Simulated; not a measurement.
Species: the berkelium ion Bk3+. Configuration: [Xe] 4f14 5d10 5f8 6s1 6p6 6d1 (not the ground configuration). All-electron calculation, scalar-relativistic Kohn-Sham, SCAN, spin-polarised, spherical densities, finite nucleus; open shells are filled with parallel spins first (spin-orbit coupling, left out, can overturn this in heavy ions); meta-GGA in the generalised Kohn-Sham scheme; Fermi nuclear charge, rms radius 5.82 fm (estimated from 0.836 A^(1/3) + 0.57 fm). Program: a radial shooting solver on a logarithmic mesh with Libxc functionals.

Unscreened Slater integrals over Kohn-Sham orbitals (eV). They are taken over the spin-up orbitals.

F0(6d,6d): 10.958
F2(6d,6d): 5.9542
F4(6d,6d): 4.0202
F0(6d,5f): 13.319
F2(6d,5f): 4.5503
F4(6d,5f): 2.4435
G1(6d,5f): 2.4078
G3(6d,5f): 1.8939
G5(6d,5f): 1.4539
F0(6d,6p): 12.479
F2(6d,6p): 6.1765
G1(6d,6p): 6.8586
G3(6d,6p): 4.3428
F0(6d,6s): 13.063
G2(6d,6s): 3.4552
F0(5f,5f): 21.912
F2(5f,5f): 10.944
F4(5f,5f): 7.1588
F6(5f,5f): 5.2596
F0(5f,6p): 17.303
F2(5f,6p): 7.6675
G2(5f,6p): 4.9319
G4(5f,6p): 3.6733
F0(5f,6s): 19.846
G3(5f,6s): 6.1928
F0(6p,6p): 15.286
F2(6p,6p): 8.4238
F0(6p,6s): 16.649
G1(6p,6s): 10.379
F0(6s,6s): 18.675

Derived for the open shells (J is the average intra-shell exchange parameter used in DFT+U). 5f: F4/F2 = 0.654, F6/F2 = 0.481, J = (286 F2 + 195 F4 + 250 F6)/6435 = 0.9077 eV. 6d: Racah B = F2/49 - 5 F4/441 = 0.07593 eV, C = 35 F4/441 = 0.3191 eV, C/B = 4.20, F4/F2 = 0.675, J = (F2 + F4)/14 = 0.7125 eV.

Time and hardware: the run behind this took 0.31 s of wall time on one thread (processor not recorded).
